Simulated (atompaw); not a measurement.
Cutoff test, thorium (Th), PAW (atompaw)

```
Element                 : Th
Generator               : atompaw 4.2.0.5
Type                    : PAW
Functional              : LDA (PW92)
Relativity              : scalar-relativistic
Frozen core             : [Xe] 4f14 5d10 6s2
Valence charge          : 10
Reference configuration : 5f0 6p6 6d2 7s2 7p0
Partial waves           : 7s (bound): rc 3.00 bohr; 7s channel at 0.05 Ry: rc 3.00 bohr; 6p (bound): rc 3.00 bohr; 7p (bound, empty): rc 3.00 bohr; 6d (bound): rc 3.00 bohr; 6d channel at 0.08 Ry: rc 3.00 bohr; 5f (bound, empty): rc 3.00 bohr; 5f channel at 0.05 Ry: rc 3.00 bohr
Local potential         : bessel scheme, radius 2.10 bohr
Core correction         : smooth core density matched at 2.55 bohr
Augmentation charge     : besselshape compensation charge, radius 2.75 bohr; PAW radius 3.00 bohr; waves and projectors: custom rrkj gramschmidtortho
```

The pseudo-atom Hamiltonian at the reference potential is diagonalised in spherical Bessel functions j_l(qr) that vanish at 20 bohr, with q² up to the cutoff. All-electron valence levels (Ry): 7s -0.3357, 6p -1.7257, 7p -0.0981, 6d -0.2357, 5f -0.2934.

How do the lowest levels (Ry) of each channel move with the cutoff, and are there ghosts?

```csv
cutoff (Ry),s #1,s #2,p #1,p #2,d #1,d #2,f #1,Σ f·Δε (mRy)
8,-3.3335,-0.3356,-1.7241,-0.0844,-0.2316,0.0497,-0.2588,18.0
10,-3.3460,-0.3357,-1.7254,-0.0900,-0.2351,0.0495,-0.2822,3.0
12,-3.3526,-0.3357,-1.7254,-0.0954,-0.2356,0.0495,-0.2904,1.8
15,-3.3551,-0.3357,-1.7256,-0.0979,-0.2356,0.0495,-0.2931,0.6
18,-3.3555,-0.3357,-1.7256,-0.0979,-0.2357,0.0495,-0.2932,0.3
21,-3.3556,-0.3357,-1.7256,-0.0980,-0.2357,0.0495,-0.2933,0.2
400,-3.3556,-0.3357,-1.7257,-0.0981,-0.2357,0.0495,-0.2934,0.0
```

Result: ghost state, extra bound levels that the all-electron valence spectrum of the same l lacks: s at -45.7 eV (a true bound ghost makes a file unfit for plane-wave use); 10 mRy is reached at 10 Ry and 1 mRy at 15 Ry.

Run time: the atompaw run behind this took 9.6 s on one thread (processor not recorded).
